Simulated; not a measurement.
Excited configurations of the rutherfordium ion Rf2+: one electron is placed in a higher orbital outside [Rn] 5f14 7s1. The ground configuration is [Rn] 5f14 7s2. Method: Dirac Kohn-Sham, LDA (Slater exchange, Perdew-Wang correlation), spin-unpolarised, spherical densities, finite nucleus; open shells fill j = l - 1/2 first; Fermi nuclear charge, rms radius 5.95 fm (estimated from 0.836 A^(1/3) + 0.57 fm); computed with a radial shooting solver on a logarithmic mesh with Libxc functionals. Excitation = E - E(ground); binding = E(ion) - E, where the ion is the core of charge +3; n* = 3/sqrt(2 binding) in atomic units, and the quantum defect is n - n*.

outer orbital,excitation (eV),binding (eV),n*,quantum defect
6d3/2,1.414,23.046,2.305,3.695
6f5/2,16.056,8.405,3.817,2.183
7p1/2,5.644,18.817,2.551,4.449
7d3/2,14.351,10.109,3.480,3.520
7f5/2,18.953,5.507,4.715,2.285

The Delta-SCF ionisation energy is 24.460 eV (NIST Atomic Spectra Database: 23.84 eV, theoretical). Self-interaction in the functional shifts the binding energies and quantum defects, so they are the method's values and not measured ones. Spin polarisation and multiplet splitting are left out, so open shells lie too high by an amount that depends on their filling.

Beside tabulated values, note that spin-unpolarised runs miss the spin-polarisation part of the exchange energy of open shells.

Timing: 7 timed runs behind this took 0.25 to 0.3 s of wall time each (median 0.28 s), on one thread (processor not recorded).
